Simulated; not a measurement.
Input (LC-wPBE/def2-TZVPD):

Input:
```yaml
crystal:
  periodic: [false, false, false]
  atoms:
    - {symbol: Y, position_ang: [0.44514175, 0.31542447, -0.24083734]}
    - {symbol: O, position_ang: [-0.54121607, 1.54806852, -1.13080838]}
    - {symbol: Cl, position_ang: [-0.76651763, -1.45212367, 1.08465432]}
basis:
  gaussian:
    orbitals: def2-TZVPD
hamiltonian:
  xc: {name: LC-wPBE}
output: {forces: true}
```

Output:

```
Functional definition: LC-wPBE
integrals: 0.06 GiB planned
800 factors; their error is unknown
integrals: 0.09 GiB planned
274 factors; integrals over basis functions are off by at most 5.7e-5 eV
mean field: 0.42 GiB planned
mean field evaluation 1: about -15598.3012 eV, gradient 8.5e1 eV
mean field evaluation 2: about -15471.7681 eV, gradient 2.1e2 eV
mean field evaluation 4: about -15612.1981 eV, gradient 6.6e0 eV
mean field evaluation 8: about -15612.2755 eV, gradient 4.5e-1 eV
mean field evaluation 16: about -15612.2702 eV, gradient 5.4e-4 eV
mean field -15612.27019464 eV, -573.7403472764 hartree, gradient 5.5e-5 eV, S^2 0.000000; 0 other end points of the search recorded, 0 dependent functions left out
the calculation of the forces begins
reference -15612.27019465 eV, -573.7403472766 hartree; 18, 18 occupied and 108, 108 virtual orbitals, 800 factors
Total energy: -15612.27019465 eV, -573.7403472766 hartree
Atom 0 at     0.445142     0.315424    -0.240837 Å, force    -0.722679     0.506485    -0.359722 eV/Å
Atom 1 at    -0.541216     1.548069    -1.130808 Å, force     0.586124    -0.588424     0.422678 eV/Å
Atom 2 at    -0.766518    -1.452124     1.084654 Å, force     0.136555     0.081939    -0.062956 eV/Å
Dipole moment:     1.652379    -0.041996    -0.000081 e Å
```
